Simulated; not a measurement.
The input:
Input:
```yaml
crystal:
  periodic: [false, false, false]
  atoms:
    - {symbol: O, position_ang: [-0.00000000, -0.00000000, -0.10703611]}
    - {symbol: H, position_ang: [0.00000000, 0.00000000, 0.85628892]}
basis:
  gaussian:
    orbitals: cc-pVDZ
magnetization: {spin_polarized: true, initial_magnetization: 1}
correlation: {method: ccsd}
```

Task: What is the computed SCF-reference <S^2> (CCSD/cc-pVDZ run with an electronic-structure code)?

Result: 0.755

Task: Estimate the MP2 correlation energy that CCSD/cc-pVDZ returns for this input.

Result: -0.1488 Eh
